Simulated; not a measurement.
The numbers below are computed, except where a source is named.
Ionisation ladder of thorium, from Th68+ to Th89+ (ions without a valid solution omitted). Each ion is in the ground configuration listed by NIST, and IE = E(next ion) - E(this ion), with E = 0 for the bare nucleus. Level of theory: scalar-relativistic Kohn-Sham, SCAN, spin-polarised, spherical densities, finite nucleus; open shells are filled with parallel spins first (spin-orbit coupling, left out, can overturn this in heavy ions); meta-GGA in the generalised Kohn-Sham scheme; Fermi nuclear charge, rms radius 5.7848 fm (a radial shooting solver on a logarithmic mesh with Libxc functionals).

species,configuration,E (hartree),"IE, Delta-SCF (eV)",-e(HOMO) (eV),HOMO,<r> HOMO (bohr),"IE, NIST (eV)",kind,error (eV)
Th68+,[Ar] 3d4,-21446.3955,8101.1,8020.4,3d up,0.132,8180,theory,-78.9
Th69+,[Ar] 3d3,-21148.6864,8271.9,8191.1,3d up,0.132,8350,theory,-78.1
Th70+,[Ar] 3d2,-20844.6979,8442.8,8361.9,3d up,0.131,8550,theory,-107.2
Th71+,[Ar] 3d1,-20534.4301,8613.5,8532.7,3d up,0.130,8720,theory,-106.5
Th72+,[Ar],-20217.8903,9476.4,9408.0,3p,0.145,9220,theory,+256.4
Th73+,[Ne] 3s2 3p5,-19869.6374,9625.9,9558.5,3p down,0.145,9370,theory,+255.9
Th74+,[Ne] 3s2 3p4,-19515.8907,9772.1,9706.3,3p down,0.144,9540,theory,+232.1
Th75+,[Ne] 3s2 3p3,-19156.7712,9981.4,9910.7,3p up,0.144,9690,theory,+291.4
Th76+,[Ne] 3s2 3p2,-18789.9597,10134.0,10064.1,3p up,0.143,10790,theory,-656.0
Th77+,[Ne] 3s2 3p1,-18417.5435,10282.9,10214.6,3p up,0.142,10970,theory,-687.1
Th80+,[Ne],-17197.4951,25038,24846,2p,0.0539,24060,theory,+977.6
Th81+,[He] 2s2 2p5,-16277.3807,25445,25256,2p down,0.0536,24480,theory,+965.2
Th84+,[He] 2s2 2p2,-13421.7680,26839,26642,2p up,0.0527,29410,theory,-2571.1
Th85+,[He] 2s2 2p1,-12435.4568,27243,27052,2p up,0.0525,29970,theory,-2727.1
Th86+,[He] 2s2,-11434.3002,30763,30624,2s,0.0572,30680,theory,+82.6
Th87+,[He] 2s1,-10303.7949,31201,31058,2s up,0.0570,31123,theory,+78.4
Th88+,[He],-9157.1716,123658,123049,1s,0.0140,123091,theory,+567.1
Th89+,1s1,-4612.8212,125521,124907,1s up,0.0140,125250,theory,+271.0

Reference values: NIST Atomic Spectra Database (exp. = measured, semi-emp. = semi-empirical, theory = theoretical value adopted there). Errors are taken from the NIST values before rounding. The ionisation energy per charge of the ion left behind rises most, in proportion, at Th88+ ([He]), from 354.56 to 1389.4 eV. Open shells are spherical and high-spin; term and fine-structure splittings are not resolved. Spin-orbit splitting is averaged out at the scalar-relativistic level.

Cost: 20 timed runs behind this took 0.08 to 0.19 s of wall time each (median 0.16 s), on one thread (processor not recorded).
